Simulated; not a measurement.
Species: Zn I. Configuration: [Ar] 3d10 4s2.

All-electron calculation, scalar-relativistic Kohn-Sham, exchange-only LDA, spin-unpolarised, spherical densities, finite nucleus; Fermi nuclear charge, rms radius 3.9283 fm. Program: a radial shooting solver on a logarithmic mesh with Libxc functionals.

Energy parts (hartree):
| part | energy |
|---|---|
| total | -1790.65587 |
| kinetic | 1820.32018 |
| electron-nucleus | -4322.16635 |
| Hartree | 777.23872 |
| exchange | -66.04842 |

Orbitals (lengths in bohr, moments of r in powers of bohr):
1s: occ. 2; eigenvalue (hartree) -349.2957; <1/r> 30.18
2s: occ. 2; eigenvalue (hartree) -42.42801; <1/r> 6.573
2p: occ. 6; eigenvalue (hartree) -36.81425; <1/r> 6.457
3s: occ. 2; eigenvalue (hartree) -4.67401; <1/r> 2.088
3p: occ. 6; eigenvalue (hartree) -3.00728; <1/r> 1.935
3d: occ. 10; eigenvalue (hartree) -0.33271; <1/r> 1.507
4s: occ. 2; eigenvalue (hartree) -0.19080; <1/r> 0.4881
4p: occ. 0; eigenvalue (hartree) -0.01887; <1/r> 0.2819

The highest occupied level is 4s at -5.192 eV. The density falls to 0.001 e/bohr^3 at r = 4.21 bohr.

The calculation behind this took 6.5 s of wall time on one thread (processor not recorded).
